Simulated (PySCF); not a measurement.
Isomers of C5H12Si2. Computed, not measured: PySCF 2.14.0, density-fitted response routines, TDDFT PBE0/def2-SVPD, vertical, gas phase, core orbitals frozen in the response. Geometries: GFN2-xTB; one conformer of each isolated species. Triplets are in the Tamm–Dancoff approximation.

**Question.** Rank by computed LUMO energy, highest first.
A. `C1[SiH2]C(C2CC2)[SiH2]1`
B. `C#C[C@@H]([SiH3])[C@H](C)[SiH3]`
C. `[SiH3]/C(=C\[SiH3])CC=C`
D. `[SiH3]/C=C(/[SiH3])C1CC1`
E. `CCC[SiH2]C#C[SiH3]`

**Answer.** B (0.29 eV), A (-0.13 eV), E (-0.45 eV), D (-0.79 eV), C (-0.98 eV).

```csv
SMILES,LUMO (eV),α (au),HOMO (eV),gap (eV),S1 (eV),first f ≥ 0.01 (nm),S1 mainly
C#C[C@@H]([SiH3])[C@H](C)[SiH3],0.29,112.5,-7.30,7.59,6.37,189,H→L (52%)
C1[SiH2]C(C2CC2)[SiH2]1,-0.13,106.5,-7.15,7.02,5.85,212,H→L (94%)
CCC[SiH2]C#C[SiH3],-0.45,116.5,-7.91,7.46,5.65,211,H-1→L (47%)
[SiH3]/C=C(/[SiH3])C1CC1,-0.79,115.1,-7.17,6.38,5.78,215,H→L (69%)
C=CC/C([SiH3])=C/[SiH3],-0.98,116.8,-7.46,6.48,5.42,229,H→L (69%)
```

H and L stand for HOMO and LUMO.

Cost: 5 timed runs behind this (TDDFT PBE0/def2-SVPD; inputs of 19 atoms) took 74 s to 1.7 min of wall time each (median 91 s), on one thread of Arm Neoverse N1 or Arm Neoverse V1. The hosts were shared with other jobs, which can slow a run.
